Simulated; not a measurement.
Consider the cleavage of the In–Si bond: `[CH3][SnH2][SiH2][InH][Cl]` + H–F → `[F][InH][Cl]` + `[CH3][SnH2][SiH3]`.

Program: an electronic-structure code. Geometries: PBE0-D4/def2-TZVP. ΔE: electronic, gas phase. CBS: MP2 limit from def2 TZ/QZ plus the TZ coupled-cluster correction, frozen cores. This one scheme is used for every species. DFT in def2-TZVPP. B3LYP here is the variant with VWN-RPA as its local correlation; programs differ in this. def2 core potentials past Kr. For In, Sn outer-core shells are correlated without core-valence functions, which leaves a few kJ/mol of doubt a bond. One conformer a species, not always the lowest.

`[CH3][SnH2][SiH2][InH][Cl]`:

Cartesian coordinates in Å:
```
C 0.968 1.973 -0.335
Sn 0.277 0.291 -1.459
Si 0.178 -1.785 0.055
In -1.649 -1.427 1.797
Cl -1.491 0.805 2.575
H 0.330 2.104 0.538
H 0.932 2.869 -0.955
H 1.994 1.802 -0.011
H 1.308 -0.013 -2.793
H -1.297 0.585 -2.066
H 1.458 -1.926 0.806
H -0.047 -3.046 -0.705
H -2.960 -2.232 2.552
```

H–F:

```xyz
2

F     0.088    0.192    0.409
H    -0.088   -0.192   -0.409
```

`[F][InH][Cl]`:

Cartesian coordinates in Å:
```
F 0.646 -0.089 1.760
In 0.113 -0.125 -0.105
Cl -1.657 1.316 -0.420
H 0.898 -1.102 -1.236
```

`[CH3][SnH2][SiH3]`:

Cartesian coordinates in Å:
```
C 1.772 0.796 -0.040
Sn -0.372 0.858 -0.102
Si -1.360 -1.497 0.127
H 2.173 1.804 -0.142
H 2.104 0.375 0.909
H 2.150 0.178 -0.855
H -0.938 1.861 1.165
H -0.867 1.563 -1.582
H -0.936 -2.110 1.415
H -2.846 -1.462 0.088
H -0.880 -2.366 -0.982
```

Is it downhill or uphill in electronic energy at CCSD(T)/CBS, and by how much? (Best estimate.)

Computed: Nearly level: ΔE = -2.8 kJ/mol.

What do these levels give: PBE-D4, revPBE-D4, r2SCAN-D4, B97M-V, ωB97X-V, PBE, revPBE, B3LYP, r2SCANh, CCSD/def2-SVP, CCSD(T)/def2-TZVPP, HF/CBS(def2)? (Best estimate.)

Computed: PBE-D4 -0.1, revPBE-D4 -3.2, r2SCAN-D4 -12.8, B97M-V -19.6, ωB97X-V -18.7, PBE -9.0, revPBE -15.1, B3LYP -24.7, r2SCANh -12.5, CCSD/def2-SVP -19.7, CCSD(T)/def2-TZVPP -3.8, HF/CBS(def2) -41.3 kJ/mol.

What do rigid-rotor, harmonic-oscillator terms from PBE0-D4/def2-TZVP frequencies (298.15 K, 1 bar) make of the CCSD(T)/CBS value? (An estimate is asked.)

The program gave: ΔZPE = -2.1 kJ/mol, ΔH = -9.4 kJ/mol, ΔS = 18 J/(mol·K), ΔG = -14.7 kJ/mol. Modes under 50 cm⁻¹ make the entropy rough.

Largest T1 diagnostic among the species: 0.015.

Leaving LDA and LC-ωPBE aside and taking each functional with its dispersion term where it has one, the values, not all of them listed here, spread over 24.7 kJ/mol, from CAM-B3LYP-D4 to HSE06-D4. LDA lies +16.1 kJ/mol from PBE without D4. From PBE to PBE0 (25 % exact exchange), in def2-TZVPP and without D4, ΔE moves by +4.3 kJ/mol.

Wall-clock times of runs on species here (2 to 13 atoms): revPBE-D4/def2-TZVPP single point (4 runs), 0.15 to 2.7 s each on 2 to 4 threads, plus one NVIDIA H100 GPU for one of the runs; CAM-B3LYP-D4/def2-TZVPP single point (4 runs), 0.2 to 3.7 s each on 2 to 4 threads, plus one NVIDIA H100 GPU for one of the runs; wB97X-V/def2-TZVPP single point (4 runs), 0.4 to 7.5 s each on 2 to 4 threads, plus one NVIDIA H100 GPU for one of the runs; PBE0-D4/def2-TZVP vibrational analysis (4 runs), 1.2 s to 2.5 min each on 2 to 4 threads, plus one NVIDIA H100 GPU for one of the runs. The processor was AMD EPYC 7R13 (where recorded). Some hosts and some GPUs were shared with other jobs. The program was a development build.
